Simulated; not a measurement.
Results of a calculation; reference values are marked as such.
Q: Code: a radial shooting solver on a logarithmic mesh with Libxc functionals. Model: scalar-relativistic Kohn-Sham, LDA (Slater exchange, Perdew-Wang correlation), spin-unpolarised, spherical densities, finite nucleus; Fermi nuclear charge, rms radius of each element as measured or else 0.836 A^(1/3) + 0.57 fm. Response by self-consistent Sternheimer equations with the Hartree and adiabatic LDA kernel, the relativistic mass of each level held fixed and spin-orbit coupling left out. For heavy and open-shell atoms this level of theory can miss by tens of per cent. Rank Ir+, H, Au+, W+, Sg3+, Hg, Xe, Db3+, Np2+ (NIST ground configurations) by static dipole polarisability, largest first.

A: W+ 34.82, Hg 33.77, Xe 28.73, Ir+ 24.19, Np2+ 21.07, Au+ 14.24, Sg3+ 10.81, Db3+ 10.32, H 7.542 bohr^3.

Run times: 9 timed runs behind this took 0.08 to 4.7 s of wall time each (median 1 s), on one thread (processor not recorded).
